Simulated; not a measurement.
Input:

```yaml
crystal:
  periodic: [false, false, false]
  atoms:
    - { symbol: Sn, position_ang: [0.0, 0.0, 0.0] }
    - { symbol: Cl, position_ang: [0.0, 0.0, 2.66] }
    - { symbol: Cl, position_ang: [2.2726, 0.0, -0.8025] }
    - { symbol: Cl, position_ang: [-1.1351, 1.9666, -0.8025] }
    - { symbol: Cl, position_ang: [-1.1351, -1.9666, -0.8025] }
    - { symbol: O, position_ang: [0.0, 0.0, 4.55] }
    - { symbol: H, position_ang: [-0.5144, -0.8011, 4.8871] }
magnetization:
  spin_polarized: true
  initial_magnetization: 1
basis:
  gaussian: { orbitals: def2-SVP }
hamiltonian:
  xc: pbe
relax:
  f_tol: 0.15
  max_steps: 25
  restrain:
    - { distance: [1, 5], at: 2.79, k: 30.0 }
    - { distance: [0, 1], at: 2.41, k: 30.0 }
```

Launched with:

```bash
$ dft run input.yaml --threads 4 --pin off --max-ram 5120MiB --backend cpu --events-out ev --progress --plain --runs-dir out
```

Hardware: 4 threads of Arm Neoverse V1, with other jobs on the host.

Roughly how long does this run take, and how much memory?

50 s, with a peak of 0.3 GiB, for 6 ionic steps.
